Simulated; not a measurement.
A set of 12 reactions (group exchange), with CCSD(T)/CBS values in kJ/mol:

| reaction | ΔE |
| --- | --- |
| `C[Se][Al]([Cl])[Cl]` + `FBF` → `C[Se]B(F)F` + `[Cl][AlH][Cl]` | 63.8 |
| `[BH2][GaH][O]CC` + `C#CC[SiH3]` → `BC([SiH3])C#C` + `CC[O][GaH2]` | -26.1 |
| `FB([SiH3])Br` + CH₄ → `CB(F)[SiH3]` + HBr | 87.4 |
| `O/C=[N]/[ZnH]` + `C=C=C` → `C=C=[CH][ZnH]` + `N=CO` | 16.5 |
| `N=[C](Cl)[AlH][F]` + `COC=O` → `O=[CH][AlH][F]` + `COC(=N)Cl` | 111.1 |
| `C[SiH2][SnH2][CH3]` + `OC(F)CF` → `[CH3][SnH2][CH2]F` + `C[SiH2]C(O)F` | 72.6 |
| `[NH2][GaH][CH2]F` + `[SiH3]OBCl` → `FCB(Cl)O[SiH3]` + `[NH2][GaH2]` | -24.2 |
| `CC(=O)N(C)C` + `CC` → `CCC(=O)N(C)C` + CH₄ | -6.1 |
| `CCCCCCCBr` + `C=O` → `CCCCC=O` + `CCCBr` | -33.3 |
| `C=C[Si](N)(Cl)O[SiH3]` + `CCS` → `[SiH3]CS` + `C=C[Si](N)(Cl)OC` | 170.2 |
| `F[CH]([AlH2])[SiH3]` + CH₄ → `C[CH](F)[AlH2]` + SiH₄ | 33.7 |
| `CB[SiH2]Cl` + `B1C=C1` → `CBC1=CB1` + `[SiH3]Cl` | -71.9 |

Calculated with an electronic-structure code (gas phase, PBE0-D4/def2-TZVP geometries, no zero-point term in ΔE). CBS: MP2 limit from def2 TZ/QZ plus the TZ coupled-cluster correction, frozen cores. This one scheme is used for every species. Functionals use def2-TZVPP. B3LYP here is the variant with VWN-RPA as its local correlation; programs differ in this. Elements past krypton have def2 core potentials. For Br, Ga, Se, Sn outer-core shells are correlated without core-valence functions, which leaves a few kJ/mol of doubt a bond. Scalar relativity is left out up to krypton. Each species was taken in one conformer, which may not be the lowest.

Problem. Give the mean, mean absolute and largest difference (level minus CCSD(T)/CBS, kJ/mol) for: r2SCAN-D4, B3LYP-D4, ωB97M-V, B2PLYP, r2SCAN, B3LYP, HF/def2-TZVPP, MP2/def2-TZVPP, SCS-MP2/def2-TZVPP, CCSD/def2-TZVPP, MP2/def2-QZVPP, SCS-MP2/def2-QZVPP, HF/CBS(def2), CCSD/CBS(def2). (Best estimate.)

Solution. The calculation gave: 
| level | mean | mean absolute | largest |
| --- | --- | --- | --- |
| r2SCAN-D4 | -2.5 | 5.1 | -10.9 |
| B3LYP-D4 | -2.3 | 3.1 | -6.9 |
| ωB97M-V | -3.6 | 3.9 | -6.4 |
| B2PLYP | -1.4 | 2.7 | -7.7 |
| r2SCAN | -2.5 | 5.4 | -13.0 |
| B3LYP | -2.4 | 4.8 | -12.9 |
| HF/def2-TZVPP | 0.6 | 6.1 | 13.8 |
| MP2/def2-TZVPP | -0.6 | 2.9 | -8.1 |
| SCS-MP2/def2-TZVPP | -0.7 | 2.0 | -4.7 |
| CCSD/def2-TZVPP | -0.9 | 2.2 | -4.1 |
| MP2/def2-QZVPP | 0.1 | 2.9 | -7.8 |
| SCS-MP2/def2-QZVPP | -0.1 | 2.2 | 5.8 |
| HF/CBS(def2) | 0.5 | 6.2 | 15.8 |
| CCSD/CBS(def2) | 0.3 | 1.4 | 3.0 |

The largest T1 diagnostic in the set is 0.017, for `O/C=[N]/[ZnH]` (customary mark 0.02).

CCSD(T)/CBS is a level of theory with its own doubt, and the functionals carry their triple-zeta basis error, so these figures describe this set and don't rank the functionals.

Wall times of runs on species here (2 to 23 atoms): PBE0-D4/def2-TZVPP single point (46 runs), 0.25 to 12 s each on 2 to 4 threads, plus one NVIDIA H100 GPU for 8 of the runs; B97M-V/def2-TZVPP single point (36 runs), 1 to 16 s each on 2 to 4 threads, plus one NVIDIA H100 GPU for 3 of the runs; CCSD(T)/def2-QZVPP single point (13 runs), 4.8 s to 9.2 min each on 2 to 4 threads, plus one NVIDIA H100 GPU for one of the runs; PBE0-D4/def2-TZVP vibrational analysis (34 runs), 1.7 s to 5.4 min each on 2 to 4 threads, plus one NVIDIA H100 GPU for one of the runs. They ran on various AMD EPYC, Arm Neoverse and Intel Xeon processors (where recorded). Some hosts and some GPUs were shared with other jobs. The program was a development build.
